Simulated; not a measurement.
Reactions of C2H5AlO2, SMILES `C=[CH][Al]([OH])[OH]`.

Computed with an electronic-structure code on PBE0-D4/def2-TZVP structures; ΔE is electronic, products minus reactants. CBS: MP2 limit from def2 TZ/QZ plus the TZ coupled-cluster correction, frozen cores. This one scheme is used for every species. Functionals use def2-TZVPP. Scalar relativity is left out up to krypton. Each species was taken in one conformer, which may not be the lowest.

```json
{"reaction": "`C=[CH][Al]([OH])[OH]` + H₂S → `[OH][Al]([OH])[SH]` + `C=C`", "CCSD(T)/CBS(def2) (kcal/mol)": "?"}
{"reaction": "`C=[CH][Al]([OH])[OH]` + `OB(O)O` → `C=COB(O)O` + `[OH][AlH][OH]`", "CCSD(T)/CBS(def2) (kcal/mol)": "18.0"}
{"reaction": "`C=[CH][Al]([OH])[OH]` + CH₃OH → `C[O][Al]([OH])[OH]` + `C=C`", "CCSD(T)/CBS(def2) (kcal/mol)": "-29.2"}
{"reaction": "`C=[CH][Al]([OH])[OH]` + `[CH3][Zn][NH2]` → `C=C[NH][Zn][CH3]` + `[OH][AlH][OH]`", "CCSD(T)/CBS(def2) (kcal/mol)": "9.6"}
```

Problem. Fill in the missing values. (Best estimate.)

Solution. The program gave: `C=[CH][Al]([OH])[OH]` + H₂S → `[OH][Al]([OH])[SH]` + `C=C`: -24.2 kcal/mol.

Largest T1 diagnostic: 0.014, for `C=C[NH][Zn][CH3]`.

Wall times of runs on species here (3 to 12 atoms): PBE0-D4/def2-TZVPP single point (11 runs), 0.25 to 6.5 s each; PBE0-D4/def2-TZVP vibrational analysis (8 runs), 2.9 s to 3 min each. They ran on 2 to 4 threads of various AMD EPYC, Arm Neoverse and Intel Xeon processors (where recorded). Some hosts were shared, so the times are rough. The program was a development build.
